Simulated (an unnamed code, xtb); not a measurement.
## Two structures of CHGeO2−

We compare X, a triplet given by its coordinates, with Y, a triplet given by its coordinates. Both are isolated ions in the gas phase, relaxed with r2SCAN-D4/def2-SVPD.

X (Å):

```xyz
5

C    -1.1561   -0.1697   -0.7571
Ge   -0.7459   -1.7679   -2.2406
O    -2.3298    0.1066   -0.5705
O    -0.0472    0.1788   -0.3577
H     0.8463   -1.9126   -2.2754
```

Close contacts (Å): C1–Ge2 2.22, C1–O3 1.22, C1–O4 1.23, Ge2–H5 1.60.

Y (Å):

```
atom    x (Å)    y (Å)    z (Å)
   C  -0.9277  -1.0697  -0.7882
  Ge   0.2894   0.5937  -2.8480
   O  -1.5579  -1.9723  -0.2455
   O  -0.7628  -0.9233  -2.0623
   H  -0.4310  -0.2748  -0.1658
```

Close contacts (Å): C1–O3 1.23, C1–O4 1.29, Ge2–O4 2.01, C1–H5 1.13.

Task: Which of the two would you expect CCSD(T)/def2-SVPD + ΔMP2/def2-TZVPPD electronic energies to favour?

Result: Structure Y; the calculation gives E(Y) − E(X) = −18.5 kcal/mol.

Level by level:

```tsv
level	geometry	E(Y) − E(X) (kcal/mol)	departure from the last row (kcal/mol)	job, with rough time for the two
r2SCAN-D4/def2-SVPD	r2SCAN-D4/def2-SVPD	−11.1	+7.4	optimisation, 41 s
HF/def2-SVPD	r2SCAN-D4/def2-SVPD	−29.5	−11.1	part of the CCSD(T) run
MP2/def2-SVPD	r2SCAN-D4/def2-SVPD	−19.1	−0.6	part of the CCSD(T) run
CCSD(T)/def2-SVPD	r2SCAN-D4/def2-SVPD	−19.0	−0.5	single point
CCSD(T)/def2-SVPD + ΔMP2/def2-TZVPPD	r2SCAN-D4/def2-SVPD	−18.5		single point, 38 s
```

None of the levels shown reverses the order. The largest departure from CCSD(T)/def2-SVPD + ΔMP2/def2-TZVPPD is that of HF/def2-SVPD, 11.1 kcal/mol. Levels run at GFN2-xTB geometries aren't shown. The last row adds to CCSD(T) the change of the MP2 difference between the two basis sets, here +0.5 kcal/mol. The triplet state of X needn't be its ground state. The triplet state of Y needn't be its ground state.

With harmonic frequencies from r2SCAN-D4/def2-SVPD (ideal gas, rigid rotor, one conformer each, 298.15 K, 1 atm): on the last row, ΔE + ΔZPE = −15.1, ΔH = −15.3, ΔG = −14.7 kcal/mol.

Open shells are spin-unrestricted. The correlated steps freeze 12 core orbitals; the filled d shell of Ge is correlated, in a basis made for valence electrons. Run with the unnamed code; the last row on 2 threads of AMD EPYC 9B45 (Zen 5) on a shared host.

Time and hardware: 14 timed runs behind this (inputs of 5 atoms), on 2 threads of AMD EPYC 9B45 (Zen 5). The machines were shared, so the times are rough. The unnamed code was a development build.
